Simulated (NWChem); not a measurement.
```json
[
 {"": "A", "SMILES": "CO[Si][SiH3]", "formula": "CH6OSi2, singlet", "geometry optimised at": "PBE0/def2-SVP"},
 {"": "B", "SMILES": "[NH2][Zr]([Cl])([Cl])[Cl]", "formula": "ZrNH2Cl3", "geometry optimised at": "PBE0/def2-SVP"},
 {"": "C", "SMILES": "F[Si](F)(F)I", "formula": "SiIF3", "geometry optimised at": "PBE0/def2-SVP"},
 {"": "D", "SMILES": "[Si@@H](N)(CF)Cl", "formula": "CH5ClFNSi", "geometry optimised at": "PBE0/def2-SVP"}
]
```

**Question.** Rank by dipole moment, lowest first, as NWChem gives it at MN15/def2-SVP; def2 core potentials past Kr. Flexible species stand in one conformer each, which need not be the lowest.

**Answer.** C (1.23 D), D (1.70 D), A (2.12 D), B (3.09 D)
